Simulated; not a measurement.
Reactions of `[CH3][SnH2][CH2][AlH2]`.

Isolated molecules relaxed with PBE0-D4/def2-TZVP; ΔE leaves out vibrations. CBS: MP2 limit from def2 TZ/QZ plus the TZ coupled-cluster correction, frozen cores. This one scheme is used for every species. Functionals use def2-TZVPP. B3LYP here is the variant with VWN-RPA as its local correlation; programs differ in this. Triplets are unrestricted, without spin–orbit coupling. def2 core potentials past Kr. For Ge, Sn outer-core shells are correlated without core-valence functions, which leaves a few kJ/mol of doubt a bond. Scalar relativity is left out up to krypton. One conformer a species, not always the lowest.

```tsv
reaction	CCSD(T)/CBS(def2) (kcal/mol)
`[CH3][SnH2][CH2][AlH2]` + H₂ → `[CH3][SnH2][CH3]` + `[AlH3]`	0.5
`[CH3][SnH2][CH2][AlH2]` + H–F → `F[CH2][AlH2]` + `[CH3][SnH3]`	31.6
`[CH3][SnH2][CH2][AlH2]` + `N=C=CO` → `N=C=C[O][AlH2]` + `[CH3][SnH2][CH3]`	?
`[CH3][SnH2][CH2][AlH2]` + ethylmethylamine → `CC[N](C)[AlH2]` + `[CH3][SnH2][CH3]`	-18.2
`[CH3][SnH2][CH2][AlH2]` + `N=C=O` → `[CH3][SnH2][N]=C=O` + `[CH3][AlH2]`	-12.9
`[CH3][SnH2][CH2][AlH2]` → `[CH3][SnH2][AlH2]` + `[CH2]` (triplet)	?
`[CH3][SnH2][CH2][AlH2]` + HCl → `[CH3][SnH2][CH2]Cl` + `[AlH3]`	22.7
`[CH3][SnH2][CH2][AlH2]` → `[CH3][Al]([CH3])[SnH3]`	-14.7
`[CH3][SnH2][CH2][AlH2]` + ethanol → `CC[O][AlH2]` + `[CH3][SnH2][CH3]`	-29.3
`[CH3][SnH2][CH2][AlH2]` + `F[SiH](Cl)[GeH3]` → `F[SiH]([AlH2])[GeH3]` + `[CH3][SnH2][CH2]Cl`	?
```

(1) Fill in the missing values. (Best estimate.)

Largest T1 diagnostic: 0.018, for `N=C=O`.

Results:

(1) The program gave: `[CH3][SnH2][CH2][AlH2]` + `N=C=CO` → `N=C=C[O][AlH2]` + `[CH3][SnH2][CH3]`: -30.3 kcal/mol; `[CH3][SnH2][CH2][AlH2]` → `[CH3][SnH2][AlH2]` + `[CH2]` (triplet): +105.4 kcal/mol; `[CH3][SnH2][CH2][AlH2]` + `F[SiH](Cl)[GeH3]` → `F[SiH]([AlH2])[GeH3]` + `[CH3][SnH2][CH2]Cl`: +47.4 kcal/mol.

Wall-clock times of runs on species here (2 to 15 atoms): PBE0-D4/def2-TZVPP single point (23 runs), 0.05 to 4.5 s each on 2 to 4 threads; PBE0-D4/def2-TZVP vibrational analysis (20 runs), 0.15 s to 3.3 min each on 2 to 4 threads, plus one NVIDIA H100 GPU for one of the runs. They ran on various AMD EPYC, Arm Neoverse and Intel Xeon processors (where recorded). Some hosts and some GPUs were shared, so the times are rough. The program was a development build.
